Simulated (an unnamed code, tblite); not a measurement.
Species of one formula, Zn₁₂S₁₂ (singlet), each relaxed with PBE-D4/def2-SVP in the unnamed code.

The xTB rows come from tblite. Correlated methods freeze 168 core orbitals. Single mean-field runs in def2-SVP, def2-TZVP are fitted with def2-universal-jkfit.

Other spin states weren't relaxed.

A:

```xyz
24

S     3.535   -0.713    1.282
S     1.426   -3.494    0.638
S    -1.423   -2.720   -2.286
S     2.431   -1.221   -2.692
S    -0.164    0.980   -3.696
S     2.608    2.594   -1.056
S     1.422    2.721    2.286
S     0.165   -0.979    3.696
S    -2.608   -2.594    1.057
S    -2.431    1.221    2.692
S    -1.426    3.494   -0.639
S    -3.535    0.713   -1.282
Zn    2.560   -1.820   -0.526
Zn    1.614   -1.719    2.141
Zn   -0.660   -3.114   -0.116
Zn    0.112   -1.211   -2.944
Zn    1.795    1.008   -2.431
Zn    2.731    1.358    0.918
Zn    0.660    3.114    0.116
Zn   -0.112    1.211    2.944
Zn   -1.795   -1.008    2.431
Zn   -2.731   -1.358   -0.918
Zn   -1.614    1.719   -2.141
Zn   -2.560    1.820    0.526
```

B:

```csv
atom,x (Å),y (Å),z (Å)
S1,2.045,2.069,3.454
S2,0.493,2.785,0.240
S3,-2.269,1.009,1.374
S4,-3.771,1.618,-1.885
S5,0.264,-1.000,2.643
S6,-3.992,-2.061,0.450
S7,3.993,2.061,-0.450
S8,-0.265,1.001,-2.642
S9,3.771,-1.618,1.885
S10,2.269,-1.009,-1.374
S11,-0.493,-2.785,-0.240
S12,-2.044,-2.069,-3.454
Zn13,2.640,2.564,1.312
Zn14,0.123,1.301,2.061
Zn15,-1.541,1.728,-0.773
Zn16,-3.902,0.130,-0.166
Zn17,2.478,-0.124,3.018
Zn18,-1.723,-1.294,1.145
Zn19,1.723,1.294,-1.145
Zn20,-2.478,0.124,-3.019
Zn21,3.902,-0.130,0.166
Zn22,1.541,-1.728,0.773
Zn23,-0.123,-1.301,-2.061
Zn24,-2.640,-2.564,-1.312
```

C:

```xyz
24

S     1.5722    0.7998    3.4856
S     4.0299    2.2234    1.1192
S     0.9842    4.0822    0.7507
S    -2.0170    1.6597    2.2610
S    -0.5946   -2.1253    1.8350
S     3.3592   -1.6866    0.6713
S     1.6662    1.0652   -2.0801
S     1.4410   -3.0617   -1.7688
S    -2.0955    2.4084   -1.3207
S    -4.1608   -0.9399   -0.0243
S    -1.5879   -0.7843   -3.4819
S    -2.4791   -3.7575   -1.4737
Zn    2.0245    2.7223    2.2970
Zn    3.1048    0.2207    1.8207
Zn    2.2783    2.4620   -0.3788
Zn   -0.9176    2.8900    0.6166
Zn   -0.3554    0.1051    2.4490
Zn    1.2014   -2.5527    0.5053
Zn    2.3548   -0.9650   -1.3184
Zn   -0.6485    0.8879   -2.2195
Zn   -2.9404    0.9263    0.2654
Zn   -2.3477   -2.3933    0.3947
Zn   -0.6720   -2.6272   -2.3769
Zn   -3.2000   -1.5595   -2.0282
```

D:

Cartesian coordinates in Å:
```
S -3.4800 -0.7449 2.1184
S 0.2078 0.3141 4.3536
S 3.5835 -1.0129 1.8265
S -2.3713 -3.0284 -1.4299
S 2.0288 -2.9814 -1.6634
S -0.0503 -1.7152 1.2188
S -1.7173 2.0056 1.1050
S 1.6688 1.9190 0.8935
S -0.2397 0.0681 -2.1303
S -4.1742 0.7560 -1.8566
S 3.6193 0.8539 -2.1363
S 0.5393 4.0490 -2.0955
Zn 1.6417 0.1323 2.6852
Zn -2.4063 -2.0822 0.6560
Zn -3.5022 0.7274 0.2525
Zn 2.1745 -2.1807 0.4818
Zn -1.4425 0.1701 2.8937
Zn 3.3840 0.5308 0.1399
Zn -0.1839 -2.2926 -1.2497
Zn -2.6247 -0.7858 -2.0391
Zn 1.9783 -0.7410 -2.2349
Zn -0.1009 0.4603 0.2033
Zn -0.4384 3.2139 -0.3269
Zn 1.9055 2.3645 -1.6656
```

Problem. Estimate which lies lowest at each level, and how far above it the others are (kJ/mol).

Solution. 
```tsv
level	A	B	C	D
GFN1-xTB	0.0	212.9	73.7	174.0
GFN2-xTB	5.9	0.0	41.4	42.2
HF/STO-3G	518.0	445.6	0.0	347.5
HF/def2-SVP	0.0	305.5	100.8	347.2
PBE-D4/def2-SVP	0.0	160.4	76.7	185.6
PBE-D4/def2-TZVP	0.0	229.6	84.9	212.6
r2SCAN-D4/def2-SVP	0.0	180.5	82.4	211.2
PBE0-D4/def2-SVP	0.0	171.2	82.5	209.5
PBE0-D4/def2-TZVP	0.0	239.8	90.7	236.5
MP2/def2-SVP	0.0	221.6	90.0	233.8
```
Point groups (tolerance 0.1 Å): A Th, B D3d, C C2, D not assigned. From def2-SVP to def2-TZVP the PBE0 values move by up to 68.6 kJ/mol, so results in the small set are rough.

Time and hardware (inputs of 24 atoms): r2SCAN-D4/def2-SVP single point in the unnamed code (4 runs), 5.5 to 7.5 s each on one NVIDIA H100 GPU, with 4 threads; PBE-D4/def2-SVP single point in the unnamed code (4 runs), 5.5 to 7.5 s each on one NVIDIA H100 GPU, with 4 threads; PBE-D4/def2-TZVP single point in the unnamed code (4 runs), 7 to 8 s each on one NVIDIA H100 GPU, with 4 threads; PBE0-D4/def2-SVP single point in the unnamed code (4 runs), 7.5 to 9 s each on one NVIDIA H100 GPU, with 4 threads; PBE0-D4/def2-TZVP single point in the unnamed code (4 runs), 14 to 15 s each on one NVIDIA H100 GPU, with 4 threads. The times give a sense of scale, and aren't a controlled comparison. The hosts and some GPUs were shared with other jobs. The unnamed code was a development build.
